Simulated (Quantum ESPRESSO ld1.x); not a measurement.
Cf LVII, 42 electrons, occupied as [Kr] 4d6.

Calculated with ld1.x of Quantum ESPRESSO 7.5: scalar-relativistic Kohn-Sham, revPBE, spin-unpolarised, spherical densities, point nucleus.

Energy parts (eV):
| part | energy |
|---|---|
| total | -831675.3 |
| kinetic | 1023631.4 |
| electron-nucleus | -2003894.4 |
| Hartree | 159596.9 |
| exchange-correlation | -11009.2 |

Orbitals (lengths in bohr, moments of r in powers of bohr; r(max) is where P^2 peaks):
orbital  occ.  eigenvalue (eV)  <1/r>      <r>    r(max)       <r^4>
1s          2          -138876  139.0  0.01236  0.007183   1.378e-07
2s          2         -29064.6  32.77  0.05187   0.04360  0.00001823
2p          6         -24098.6  26.22  0.04933   0.03806  0.00001788
3s          2         -9657.73  12.11   0.1329    0.1235   0.0006154
3p          6         -8289.98  10.30   0.1382    0.1278   0.0007612
3d         10         -7254.97  9.472   0.1258    0.1046   0.0005787
4s          2         -4407.84  5.730   0.2691    0.2642    0.009256
4p          6         -3914.57  5.053   0.2854    0.2811     0.01199
4d          6         -3504.24  4.677   0.2842    0.2768     0.01245

The highest occupied level is 4d at -3504.2 eV. Summed over all electrons, <r^2> = 1.654 bohr^2, which gives a Langevin (diamagnetic) susceptibility term of -1.31 x 10^-6 cm^3/mol. The density falls to 0.001 e/bohr^3 at r = 0.80 bohr.

Run time: the calculation behind this needed 0.78 s (wall time) on one thread of Intel Xeon at 2.6 GHz. The host was shared, so the time is rough.
